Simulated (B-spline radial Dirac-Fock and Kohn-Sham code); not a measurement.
**Relativistic shifts of the levels of Th¹⁶⁺**

System: the Th¹⁶⁺ ion, [Xe] 4f14 5d6.

Both columns are ΔSCF binding energies of the configuration average from a radial finite-basis atomic code: non-relativistic Hartree-Fock with a point nucleus, and Dirac-Fock with a finite nucleus and the Coulomb interaction alone, averaged over the two j levels with weights 2j+1.

```tsv
shell	Hartree-Fock (eV)	Dirac-Fock (eV)	shift (eV)	shift (%)
1s	96848.9	110640.5	+13791.60	+14.24
2s	17094.9	20885.0	+3790.05	+22.17
2p	16510.0	17812.3	+1302.25	+7.89
3s	4547.8	5520.5	+972.68	+21.39
3p	4264.1	4637.6	+373.47	+8.76
3d	3739.8	3713.5	-26.25	-0.70
4s	1381.2	1644.4	+263.16	+19.05
4p	1250.3	1347.3	+97.00	+7.76
4d	1008.0	999.2	-8.78	-0.87
4f	673.0	641.7	-31.25	-4.64
5s	516.8	584.4	+67.59	+13.08
5p	461.6	484.7	+23.03	+4.99
5d	368.8	365.8	-3.02	-0.82
```

Relativity binds 1s, 2s, 2p, 3s, 3p, 4s, 4p, 5s, 5p more strongly, among those listed most of all 2s in relative terms, and 3d, 4d, 4f, 5d more weakly, because the contracted s and p shells screen the nucleus better.

Values without a named source are computed, but for edge energies of neutral atoms, which are taken from tables.
